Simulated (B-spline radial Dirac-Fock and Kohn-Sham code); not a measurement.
## Auger decay of the 2p1/2 hole in Cf⁴⁺

System: californium as Cf⁴⁺, [Rn] 5f8.

Input of the calculation (task.json; shells as n, l, electrons):

```json
{"items": [{
  "Z": 98,
  "q": 4,
  "cfg": [[1, 0, 2], [2, 0, 2], [2, 1, 6], [3, 0, 2], [3, 1, 6], [3, 2, 10], [4, 0, 2], [4, 1, 6], [4, 2, 10], [4, 3, 14], [5, 0, 2], [5, 1, 6], [5, 2, 10], [5, 3, 8], [6, 0, 2], [6, 1, 6]],
  "A": 251,
  "rrms": 5.8435,
  "do": ["binding", "quiet", "decay"],
  "holes": ["K", "L1", "L2", "L3", "M1", "M2", "M3", "M4", "M5", "N1", "N2", "N3", "N4", "N5", "N6", "N7"]
}]}
```

Run with: `python xray_run.py task.json out`

Calculated with an atomic code on a B-spline grid, using independent-particle rates on relativistic LDA orbitals of the hole state (multipoles up to L = 3, Coulomb Auger matrix elements, transition energies from Dirac-Fock). Kinetic energies are configuration averages from the vacuum level; the two-hole energies are estimated from single-hole states.

```csv
transition,kinetic energy (eV),width (meV),share (%)
L2-L3M4,506.4,1330,23.6
L2-L3M5,756.7,290,5.1
L2-L3N2,3450.3,265,4.7
L2-L3N3,3792.8,50.5,0.9
L2-L3N4,4091.1,271,4.8
L2-L3N5,4154.6,62.6,1.1
L2-L3O2,4773.1,62.3,1.1
L2-L3O4,4980.6,56.8,1.0
L2-M1M2,11834.9,158,2.8
L2-M2M2,12224.3,155,2.7
L2-M2M3,13471.8,361,6.4
L2-M2M4,14111.9,156,2.8
L2-M2M5,14338.4,219,3.9
L2-M3M4,15338.1,179,3.2
L2-M4M4,15966.1,123,2.2
L2-M4M5,16203.3,491,8.7
L2-M2N1,16819.5,44.0,0.8
L2-M2N2,17012.5,68.8,1.2
L2-M2N3,17348.4,94.4,1.7
L2-M2N5,17709.3,56.6,1.0
L2-M3N2,18238.4,62.7,1.1
L2-M4N4,19517.8,52.2,0.9
L2-M4N5,19577.1,116,2.1
L2-M5N4,19752.8,84.8,1.5
```

Coster-Kronig rates are the weakest part of this model and often come out 1.5 to 2.5 times too large. The listed channels hold 85 % of the non-radiative rate. Summed by principal shells, of 5.64 eV in all: LMM 34.1 %, LLM 28.7 %, LMN 15.4 %, LLN 12.5 %, LMO 3.4 %, LLO 2.7 %.
